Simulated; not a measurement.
Calculated with an electronic-structure code (gas phase, PBE0-D4/def2-TZVP geometries, no zero-point term in ΔE). CBS: MP2 limit from def2 TZ/QZ plus the TZ coupled-cluster correction, frozen cores. This one scheme is used for every species. DFT in def2-TZVPP. For Se outer-core shells are correlated without core-valence functions, which leaves a few kJ/mol of doubt a bond. Scalar relativity is left out up to krypton. One conformer a species, not always the lowest. Close contacts that the SMILES don't draw, and that count in the energies: Se···Al 2.72 Å in `[OH][AlH][CH2][SeH]`.

Consider the formal hydrolysis of a C–Al bond: `[OH][AlH][CH2][SeH]` + H₂O → `OC[SeH]` + `[OH][AlH2]`.

Question: Is it downhill or uphill in electronic energy at CCSD(T)/CBS, and by how much? (Estimate.)

Answer: the program gave: Uphill: ΔE = +1.13 eV.

Question: What do these levels give: BLYP-D4, CAM-B3LYP-D4, ωB97M-V, B2PLYP, LC-ωPBE, MP2/def2-SVP? (An estimate is asked.)

Answer: Computed: BLYP-D4 0.92, CAM-B3LYP-D4 0.92, ωB97M-V 1.03, B2PLYP 0.98, LC-ωPBE 1.01, MP2/def2-SVP 0.94 eV.

Question: What do rigid-rotor, harmonic-oscillator terms from PBE0-D4/def2-TZVP frequencies (298.15 K, 1 bar) make of the CCSD(T)/CBS value? (An estimate is asked.)

Answer: the program gave: ΔZPE = 0.00 eV, ΔH = +1.09 eV, ΔS = 12 J/(mol·K), ΔG = +1.06 eV.

Largest T1 diagnostic among the species: 0.012.

From PBE to PBE0 (25 % exact exchange), in def2-TZVPP and without D4, ΔE moves by +0.04 eV. The D4 term adds +0.07 eV with B3LYP and +0.04 eV with PBE0; it sums over pairs of atoms, weighted by their polarisabilities, and B3LYP, whose exchange is more repulsive, gets the larger term. At CCSD(T), def2-SVP lies −0.27 eV from the extrapolated value and def2-TZVPP −0.06 eV.

B3LYP here is the variant with VWN-RPA as its local correlation; programs differ in this.

Wall-clock times of runs on species here (3 to 9 atoms): BLYP-D4/def2-TZVPP single point (4 runs), 0.2 to 2.1 s each; CCSD(T)/def2-SVP single point (4 runs), 0.15 to 4.6 s each; CAM-B3LYP-D4/def2-TZVPP single point (4 runs), 0.25 to 3.3 s each; B97M-V/def2-TZVPP single point (4 runs), 0.55 to 8.5 s each; PBE0-D4/def2-TZVP relaxation (4 runs), 0.8 to 25 s each; PBE0-D4/def2-TZVP vibrational analysis (4 runs), 0.8 s to 2 min each. They ran on 2 to 4 threads of Arm Neoverse V1 or Arm Neoverse V2 (where recorded). Some hosts were shared, so the times are rough. The program was a development build.
